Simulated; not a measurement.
Computed with an electronic-structure code on PBE0-D4/def2-TZVP structures; ΔE is electronic, products minus reactants. CCSD(T)/CBS is the MP2 limit (def2-TZVPP, def2-QZVPP) plus CCSD(T) − MP2 in def2-TZVPP, frozen cores. DFT in def2-TZVPP. B3LYP here is the variant with VWN-RPA as its local correlation; programs differ in this. For Se outer-core shells are correlated without core-valence functions, which leaves a few kJ/mol of doubt a bond. Scalar relativity is left out up to krypton. One conformer a species, not always the lowest.

Consider the cleavage of the Si–Si bond: `N[SiH2][SiH2][SeH]` + `CCO` → `CCO[SiH2]N` + `[SiH3][SeH]`.

| level | ΔE (kJ/mol) | difference from CCSD(T)/CBS |
| --- | --- | --- |
| PBE-D4 | -85.5 | 24.1 |
| r2SCAN-D4 | -105.1 | 4.5 |
| B3LYP-D4 | -108.2 | 1.4 |
| ωB97X-V | -108.7 | 0.9 |
| ωB97M-V | -113.8 | -4.2 |
| B2PLYP | -116.4 | -6.8 |
| r2SCAN | -105.6 | 4.0 |
| PBE0 | -94.6 | 15.0 |
| B3LYP | -113.2 | -3.6 |
| HF/def2-TZVPP | -133.8 | -24.2 |
| MP2/def2-TZVPP | -117.0 | -7.4 |
| CCSD/def2-TZVPP | -114.1 | -4.5 |
| MP2/def2-QZVPP | -116.9 | -7.3 |
| HF/CBS(def2) | -136.2 | -26.6 |
| MP2/CBS(def2) | -115.5 | -5.9 |
| CCSD/CBS(def2) | -112.6 | -3.0 |
| CCSD(T)/CBS | -109.6 | 0 |

Largest T1 diagnostic among the species: 0.011.

The D4 term adds +5.0 kJ/mol with B3LYP and +2.7 kJ/mol with PBE0; it sums over pairs of atoms, weighted by their polarisabilities, and B3LYP, whose exchange is more repulsive, gets the larger term. In def2-TZVPP, CCSD(T) changes the Hartree–Fock value by +22.8 kJ/mol (the triples alone add +3.0 kJ/mol) and MP2 changes it by +16.9 kJ/mol. From PBE to PBE0 (25 % exact exchange), in def2-TZVPP and without D4, ΔE moves by −6.3 kJ/mol.

CCSD(T)/CBS has its own doubt, a few kJ/mol and more with outer-core shells, so smaller differences from it don't rank the levels.

Wall-clock times of runs on species here (6 to 14 atoms): PBE-D4/def2-TZVPP single point (4 runs), 1.1 to 3.5 s each; B3LYP-D4/def2-TZVPP single point (4 runs), 1.8 to 7 s each; MP2/def2-QZVPP single point (4 runs), 7.5 to 46 s each; CCSD(T)/def2-TZVPP single point (4 runs), 10 s to 6.5 min each. They ran on 2 to 4 threads of Arm Neoverse V1 (where recorded). Some hosts were shared with other jobs. The program was a development build.
